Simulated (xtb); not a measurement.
HCl3Si (SMILES Cl[SiH](Cl)Cl), singlet, at a GFN2-xTB geometry; GFN2-xTB with ALPB(water) in xtb.

Starting point, a job that works:

xtb was given this input:
```
$ xtb mol.xyz --gfn 2 --chrg 0 --uhf 0 --alpb water --json

# file mol.xyz
5

Si     0.02863441    -0.01627765     0.49106656
Cl    -1.24158057    -1.43679456    -0.14881741
Cl    -0.64009829     1.79232122    -0.07685298
Cl     1.85144867    -0.33834186    -0.29276296
H      0.11303141    -0.06425436     1.93843503
```

It converges to -16.02149 Eh.

Edit:
```diff
 5
-
```

Predict the outcome of the edited job.

The XYZ file lacks its comment line. The program stops before any SCF cycle: `-1- Error: Atom number missmatch in xyz file`.

Edit:
```diff
-$ xtb mol.xyz --gfn 2 --chrg 0 --uhf 0 --alpb water --json
+$ xtb mol.xyz --gfn 2 --chrg 0 --uhf 0 --alpb c2s --json
```

What does the program do after this edit?

The solvent name is misspelt. The program stops before any SCF cycle: `-1- solv_model_loadInternalParam: solvent: 'c2s' is not parametrized`.

Edit:
```diff
 # file mol.xyz
-5
+4
-H      0.11303141    -0.06425436     1.93843503
```

Predict the outcome of the edited job.

The line of atom 5 (H) was lost. The run ends without an error, but with the wrong result: -15.44745 Eh against -16.02149 Eh for the correct input (360.2 kcal/mol). Signs: gap 4.11 eV in place of 6.68 eV; gradient norm 0.012 Eh/bohr in place of 0.006 Eh/bohr.

Edit:
```diff
-$ xtb mol.xyz --gfn 2 --chrg 0 --uhf 0 --alpb water --json
+$ xtb mol.xyz --gfn 2 --chrg 0 --uhf 0 --alpb water --optimise --json
```

What happens when this is run?

An option is misspelt. The program ignores the option; the run is otherwise unchanged.
